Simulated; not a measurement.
All-electron atom: Pu48+ in [Kr] 4d10 (the NIST ground configuration).

Method: non-relativistic Kohn-Sham, LB94 model potential, spin-polarised, spherical densities, point nucleus; relativity is left out, which matters for an element this heavy; computed with a radial shooting solver on a logarithmic mesh with Libxc functionals.

Energy parts (eV):
kinetic: 693978.71
electron-nucleus: -1533532.91
Hartree: 155801.38
(The LB94 potential has no energy functional, so no total or exchange-correlation energy is given.)

Orbitals (lengths in bohr, moments of r in powers of bohr; r(max) is where P^2 peaks):
1s: occ. 2; eigenvalue (eV) -107545.6; <r^4> 2.995e-07; r(max) 0.01068; <r> 0.01607; <1/r> 93.48
2s: occ. 2; eigenvalue (eV) -20623.27; <r^4> 0.00004666; r(max) 0.05773; <r> 0.06720; <1/r> 22.19
2p: occ. 6; eigenvalue (eV) -20046.65; <r^4> 0.00002886; r(max) 0.04465; <r> 0.05664; <1/r> 22.25
3s: occ. 2; eigenvalue (eV) -6889.585; <r^4> 0.001411; r(max) 0.1551; <r> 0.1652; <1/r> 8.858
3p: occ. 6; eigenvalue (eV) -6612.213; <r^4> 0.001216; r(max) 0.1453; <r> 0.1565; <1/r> 8.821
3d: occ. 10; eigenvalue (eV) -6094.968; <r^4> 0.0007668; r(max) 0.1131; <r> 0.1355; <1/r> 8.748
4s: occ. 2; eigenvalue (eV) -3142.497; <r^4> 0.02052; r(max) 0.3239; <r> 0.3298; <1/r> 4.347
4p: occ. 6; eigenvalue (eV) -3013.563; <r^4> 0.02007; r(max) 0.3186; <r> 0.3255; <1/r> 4.300
4d: occ. 10; eigenvalue (eV) -2780.196; <r^4> 0.01829; r(max) 0.3017; <r> 0.3130; <1/r> 4.209

The highest occupied level is 4d at -2780.2 eV. The density falls to 0.001 e/bohr^3 at r = 0.90 bohr.

Time and hardware: the run behind this took 0.3 s on one thread (processor not recorded).
